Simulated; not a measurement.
Mc16+, 99 electrons, occupied as [Hg] 5f14 6p(1/2: 1, 3/2: 4) (not the ground configuration). Method: Dirac Kohn-Sham, relativistic LDA (MacDonald-Vosko exchange, VWN5 correlation), spin-unpolarised, spherical densities, finite nucleus; Fermi nuclear charge, rms radius 6.1 fm (estimated from 0.836 A^(1/3) + 0.57 fm); computed with a radial shooting solver on a logarithmic mesh with Libxc functionals.

X-ray form factor f0, the Fourier transform of the density (f0(0) = 99):

sin(theta)/lambda (1/angstrom)  f0 (electrons)
0.05                                    98.600
0.1                                     97.423
0.15                                    95.529
0.2                                     93.013
0.25                                    89.996
0.3                                     86.607
0.4                                     79.238
0.5                                     71.823
0.6                                     64.975
0.8                                     53.873
1                                       45.947
1.25                                    38.979
1.5                                     33.857
2                                       26.080

Time and hardware: the calculation behind this took 0.17 s of wall time on one thread (processor not recorded).
